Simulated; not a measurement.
`BB[SiH2]F` + `BC` → `BCB[SiH2]F` + BH₃  (formal exchange of groups at a B–B bond)

Computed with an electronic-structure code on PBE0-D4/def2-TZVP structures; ΔE is electronic, products minus reactants. CCSD(T)/CBS adds triple-zeta CCSD(T) − MP2 to the extrapolated MP2 energy (def2 sets, frozen cores). This one scheme is used for every species. Each species was taken in one conformer, which may not be the lowest.

| species | CCSD(T)/def2-TZVPP energy (Eh) |
| --- | --- |
| `BB[SiH2]F` | -441.36278 |
| `BC` | -65.79756 |
| `BCB[SiH2]F` | -480.62353 |
| BH₃ | -26.53831 |

Task: Work out ΔE.

Result: ΔE = (-480.62353) + (-26.53831) − (-441.36278) − (-65.79756) = -0.00150 Eh = -0.04 eV. CCSD(T)/CBS gives -0.03 eV.

Largest T1 diagnostic among the species: 0.014.

Leaving LDA and LC-ωPBE aside and taking each functional with its dispersion term where it has one, the values, not all of them listed here, spread over 0.21 eV, from PBE-QIDH to B97M-V. From PBE to PBE0 (25 % exact exchange), in def2-TZVPP and without D4, ΔE moves by −0.07 eV.

Wall times of runs on species here (4 to 12 atoms): PBE0-D4/def2-TZVPP single point (4 runs), 0.45 to 3.3 s each; PBE0-D4/def2-TZVP vibrational analysis (4 runs), 3.5 s to 1.8 min each. They ran on 2 to 4 threads of Arm Neoverse V1 or Intel Xeon 6975P-C (where recorded). Some hosts were shared with other jobs. The program was a development build.
